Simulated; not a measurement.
Problem. The table gives one normalised radial function P(r) = r R(r) (large component) of At79+ in [He] 2s2 2p2 (r in bohr). All-electron calculation, Dirac Kohn-Sham, LB94 model potential, spin-unpolarised, spherical densities, finite nucleus; open shells fill j = l - 1/2 first; Fermi nuclear charge, rms radius 5.5391 fm. Program: a radial shooting solver on a logarithmic mesh with Libxc functionals.

r           P
0.001384   0.6396
0.001717   0.7317
0.002114   0.8257
0.002624   0.9253
0.00323    1.0180
0.004009   1.1024
0.004936   1.1612
0.006127   1.1829
0.007543   1.1469
0.009362   1.0276
0.01153    0.8119
0.01431    0.4659
0.01761    0.0137
0.02186   -0.5518
0.02691   -1.1207
0.0334    -1.6118
0.04113   -1.8262
0.05104   -1.6046
0.06284   -0.8675
0.07799    0.3625
0.09603    1.6874
0.1192     2.7140
0.1467     2.9676
0.1821     2.4237
0.2242     1.4999
0.2783     0.6547
0.3426     0.2029
0.4252     0.0377

Which n and l does it have? It may be an empty orbital.

Solution. n = 3, l = 0: the number of nodes gives n - l - 1 = 2, the rise at small r points to l (this Dirac orbital starts outside the nucleus as r^gamma with gamma = sqrt((l + 1)^2 - (Z/c)^2) = 0.78; the j = 1/2 orbital of l + 1 starts with the same power, but with a smaller coefficient, and then steepens), and the extent must fit the shell. The curve is that of 3s1/2. 3s1/2 (empty): eigenvalue -11040.0 eV, 2 radial nodes at r = 0.0177, 0.0736 bohr, <r> = 0.146 bohr, 90 % of the charge inside 0.214 bohr.

Timing: the run behind this took 0.07 s (wall time) on one thread (processor not recorded).
